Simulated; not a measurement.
Results of a calculation; reference values are marked as such.
Hf XLIX, configuration [Ar] 3d4 4s2 (not the ground configuration). Code: a radial shooting solver on a logarithmic mesh with Libxc functionals. Model: Dirac Kohn-Sham, revPBE, spin-unpolarised, spherical densities, finite nucleus; open shells are shared between the two j in proportion to 2j + 1; Fermi nuclear charge, rms radius 5.347 fm.

Radial electron density D(r) = 4 pi r^2 rho(r):

r (bohr)   D(r) (e/bohr)
0.0009887          6.867
0.001257           9.947
0.001598           14.25
0.002015           19.92
0.002562           27.70
0.00323            37.33
0.004107           49.49
0.005179           62.94
0.006584           77.43
0.00837            90.43
0.01056            99.00
0.01342            101.5
0.01692            97.66
0.02151            91.05
0.02735            89.29
0.03449            98.20
0.04384            115.4
0.05529            125.3
0.07029            113.3
0.08936            84.98
0.1127             68.93
0.1433             75.35
0.1807             76.97
0.2297             52.44
0.2896             24.96
0.3682             12.17
0.4681             5.863
0.5903             1.515
0.7504            0.1351
0.9464          0.003843

D(r) has 3 maxima, at r = 0.0129, 0.0557, 0.165 bohr, and minima at 0.0254, 0.116 bohr, inside which lie 2.03, 10.96 electrons.

The calculation behind this took 0.1 s on one thread (processor not recorded).
